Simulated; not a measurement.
Consider the ligand exchange at a Ge–N bond: `C[S][Ge][NH2]` + H₂S → `C[S][Ge][SH]` + NH₃.

Program: an electronic-structure code. Geometries: PBE0-D4/def2-TZVP. ΔE: electronic, gas phase. CCSD(T)/CBS adds triple-zeta CCSD(T) − MP2 to the extrapolated MP2 energy (def2 sets, frozen cores). This one scheme is used for every species. DFT in def2-TZVPP. B3LYP here is the variant with VWN-RPA as its local correlation; programs differ in this. For Ge outer-core shells are correlated without core-valence functions, which leaves a few kJ/mol of doubt a bond. Scalar relativity is left out up to krypton. Each species was taken in one conformer, which may not be the lowest.

```
             level  ΔE (kcal/mol)  difference from CCSD(T)/CBS
            PBE-D4          -11.0                         -2.2
         r2SCAN-D4           -9.8                         -1.0
          B3LYP-D4           -9.6                         -0.8
           ωB97X-V           -7.3                          1.5
            B2PLYP           -8.6                          0.2
               PBE          -10.7                         -1.9
            r2SCAN           -9.7                         -0.9
              PBE0          -10.0                         -1.2
     HF/def2-TZVPP           -6.8                          2.0
    MP2/def2-TZVPP           -8.4                          0.4
SCS-MP2/def2-TZVPP           -7.5                          1.3
    MP2/def2-QZVPP           -8.9                         -0.1
SCS-MP2/def2-QZVPP           -8.0                          0.8
CCSD(T)/def2-QZVPP           -8.2                          0.6
      HF/CBS(def2)           -6.7                          2.1
     MP2/CBS(def2)           -9.3                         -0.5
       CCSD(T)/CBS           -8.8                            0
```

Largest T1 diagnostic among the species: 0.014.

In def2-TZVPP, CCSD(T) changes the Hartree–Fock value by −1.1 kcal/mol (the triples alone add −0.7 kcal/mol) and MP2 changes it by −1.6 kcal/mol.

CCSD(T)/CBS has its own doubt, a few kJ/mol and more with outer-core shells, so smaller differences from it don't rank the levels.

Wall-clock times of runs on species here (3 to 9 atoms): PBE-D4/def2-TZVPP single point (4 runs), 0.2 to 3.8 s each on 2 threads; B3LYP-D4/def2-TZVPP single point (4 runs), 0.25 to 7.5 s each on 2 threads; PBE0-D4/def2-TZVP vibrational analysis (2 runs), 2.9 to 7.5 s each on 2 threads; CCSD(T)/def2-QZVPP single point (4 runs), 8 to 21 s each on 2 threads, plus one NVIDIA H100 GPU for 2 of the runs. The processor was AMD EPYC 7R13 (where recorded). Some hosts and some GPUs were shared, and the program was a development build.
